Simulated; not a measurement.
Dispersion coefficients C6 (hartree bohr^6) between ground-configuration atoms and ions, from the Casimir-Polder integral (3/pi) of alpha_A(iw) alpha_B(iw). Calculated with a radial shooting solver on a logarithmic mesh with Libxc functionals: scalar-relativistic Kohn-Sham, PBE, spin-unpolarised, spherical densities, finite nucleus; Fermi nuclear charge, rms radius of each element as measured or else 0.836 A^(1/3) + 0.57 fm. Response by self-consistent Sternheimer equations with the Hartree and adiabatic LDA kernel, the relativistic mass of each level held fixed and spin-orbit coupling left out.

C6       Pd    Ag+   Cd2+   In3+   Sn4+   Sb5+   Te6+    I7+   Xe8+
Pd    227.1
Ag+   115.8  64.66
Cd2+  72.45  42.54  28.88
In3+  50.04  30.34  21.05  15.59
Sn4+  36.74  22.78  16.06  12.04  9.385
Sb5+  28.14  17.74  12.65  9.577  7.527  6.076
Te6+  22.24  14.19  10.22  7.796  6.167  5.005  4.142
I7+   17.99  11.60  8.417  6.461  5.138  4.190  3.481  2.936
Xe8+  14.84  9.640  7.041  5.433  4.341  3.554  2.963  2.507  2.146

Static polarisabilities (bohr^3): Pd ([Kr] 4d10) 31.46, Ag+ ([Kr] 4d10) 10.82, Cd2+ ([Kr] 4d10) 5.673, In3+ ([Kr] 4d10) 3.530, Sn4+ ([Kr] 4d10) 2.421, Sb5+ ([Kr] 4d10) 1.766, Te6+ ([Kr] 4d10) 1.346, I7+ ([Kr] 4d10) 1.059, Xe8+ ([Kr] 4d10) 0.8541. The combination rule 2 Ca Cb / ((alpha_b/alpha_a) Ca + (alpha_a/alpha_b) Cb) gives 41.97 for Cd2+-Ag+, against 42.54 from the integral.

Run times: 9 timed runs behind this took 0.57 to 4.7 s of wall time each (median 0.6 s), on one thread (processor not recorded).
